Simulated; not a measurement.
The numbers below are computed, except where a source is named.
The francium ion Fr+, [Rn]. Code: a radial shooting solver on a logarithmic mesh with Libxc functionals. Model: non-relativistic Kohn-Sham, LDA (Slater exchange, Perdew-Wang correlation), spin-polarised, spherical densities, point nucleus. Every spin shell is full or empty, so the densities are truly spherical. Functionals are evaluated on that one density, not self-consistently. Rank these orbital-free kinetic functionals by their error against the exact value of the orbitals, and give that value: Thomas-Fermi, TF + vW, TF + vW/5, APBEK, revAPBEK, Perdew 92, LKT, DePristo-Kress.

Answer. Exact: 22463.4 hartree. From best to worst, with 100 (|E| - |E exact|)/|E exact| (equal figures are ties): APBEK +0.06, DePristo-Kress -0.19, revAPBEK +0.19, Perdew 92 -0.65, TF + vW/5 +2.40, Thomas-Fermi -4.48, LKT +15.41, TF + vW +29.91.

The run behind this took 0.36 s of wall time on one thread (processor not recorded).
